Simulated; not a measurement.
Cost and result for the atomization energy of CH4AlNO (`N=C[O][AlH2]`) (8 atoms, 7 bonds).

Total charge 0; spin multiplicity 1. Geometry: relaxed with PBE0-D4/def2-TZVP. It is one conformer, not always the lowest. Program: an electronic-structure code. All runs use 2 threads of an Arm Neoverse V1 on a shared host. Times are those of one run each, without the atoms' runs, and a repeat can differ threefold. Electronic energies, without spin–orbit coupling; frozen cores. CCSD(T)/CBS adds CCSD(T) − MP2 in def2-TZVPP to the MP2 limit, and its time is that of the two runs behind it. T1 = 0.015. B3LYP takes the VWN-RPA correlation (the form of Gaussian; ORCA's B3LYP/G).

CCSD(T)/CBS is a level of theory with its own doubt, some kJ/mol a heavy atom from the limit and from the frozen cores, so smaller differences don't rank the functionals.

```csv
level,functions,wall time,atomization (kJ/mol),difference from CCSD(T)/CBS,per bond
revPBE-D4/def2-TZVPP,191,2.1 s,2860.9,-12.4,-1.8
BLYP-D4/def2-TZVPP,191,2.2 s,2900.8,27.5,3.9
CCSD(T)/def2-SVP,80,2.3 s,2693.8,-179.5,-25.6
PBE-D4/def2-TZVPP (with forces),191,2.6 s,2942.0,68.7,9.8
PBE0-D4/def2-TZVPP,191,2.8 s,2856.9,-16.4,-2.3
B3LYP-D4/def2-TZVPP (with forces),191,3.8 s,2880.2,6.9,1.0
B2PLYP/def2-TZVPP,191,5 s,2848.4,-24.9,-3.6
r2SCAN-D4/def2-TZVPP (with forces),191,5.5 s,2873.9,0.6,0.1
r2SCANh-D4/def2-TZVPP,191,5.5 s,2844.3,-29.0,-4.1
B97M-V/def2-TZVPP,191,9 s,2897.0,23.7,3.4
MP2/def2-QZVPP,361,16 s,2899.5,26.2,3.7
CCSD(T)/def2-TZVPP,191,52 s,2783.9,-89.4,-12.8
CCSD(T)/CBS(def2),–,68 s,2873.3,0.0,0.0
```

From r2SCAN to r2SCAN0 (25 % exact exchange), in def2-TZVPP and without D4, the atomization energy moves by −72.7 kJ/mol: exact exchange takes away binding that semilocal exchange gives to molecules. In def2-TZVPP, CCSD(T) changes the Hartree–Fock value by +817.3 kJ/mol (the triples alone add +53.3 kJ/mol) and MP2 changes it by +879.1 kJ/mol; breaking electron pairs costs correlation energy, which Hartree–Fock lacks. At CCSD(T), def2-SVP lies −179.5 kJ/mol from the extrapolated value and def2-TZVPP −89.5 kJ/mol: correlation converges slowly with the basis, and small sets miss more of it in the bonded molecule than in its fragments.
